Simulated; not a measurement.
Program: an electronic-structure code.

The input (input.yaml):

```yaml
crystal:
  periodic: [false, false, false]
  atoms:
    - { symbol: O, position_ang: [-0.613834, -1.007551, -1.385489] }
    - { symbol: B, position_ang: [-0.971126, -0.365838, -0.282275] }
    - { symbol: As, position_ang: [0.223147, 0.238278, 1.286101] }
    - { symbol: H, position_ang: [0.311179, -1.158833, -1.52496] }
    - { symbol: H, position_ang: [1.429965, 0.683809, 0.485351] }
    - { symbol: H, position_ang: [-0.379331, 1.610136, 1.421272] }
magnetization:
  spin_polarized: true
  initial_magnetization: 2
basis:
  gaussian: { orbitals: def2-SVP }
hamiltonian:
  xc: hf
neb:
  order_check: false
  images: 7
  f_tol: 0.05
  max_iterations: 8
  initial_path: idpp
  final_atoms:
    - { symbol: O, position_ang: [-0.60641859, -1.17197176, -1.25386427] }
    - { symbol: B, position_ang: [-0.97544351, -0.25565743, -0.37039554] }
    - { symbol: As, position_ang: [0.17370909, 1.21684981, 0.50233222] }
    - { symbol: H, position_ang: [0.31267849, -1.22169366, -1.47879476] }
    - { symbol: H, position_ang: [1.44561696, 0.41783597, 0.70267338] }
    - { symbol: H, position_ang: [-0.35014244, 1.01463807, 1.89804896] }
```

Command:

```bash
$ dft run input.yaml --threads 1 --pin off --max-ram 2048MiB --backend cpu --events-out ev --progress --plain --runs-dir out
```

**Question.** What happens when this is run?

**Answer.** The program refused the input.

```
Error: a molecule whose nuclei and cores have a total charge of 49 cannot have a net charge of 0 together with 2 unpaired electrons
```

Timing: the run behind this (6 atoms in its input) lasted 0.03 s of wall time on one thread of Arm Neoverse V1. The host was shared with other jobs. The program was a development build.
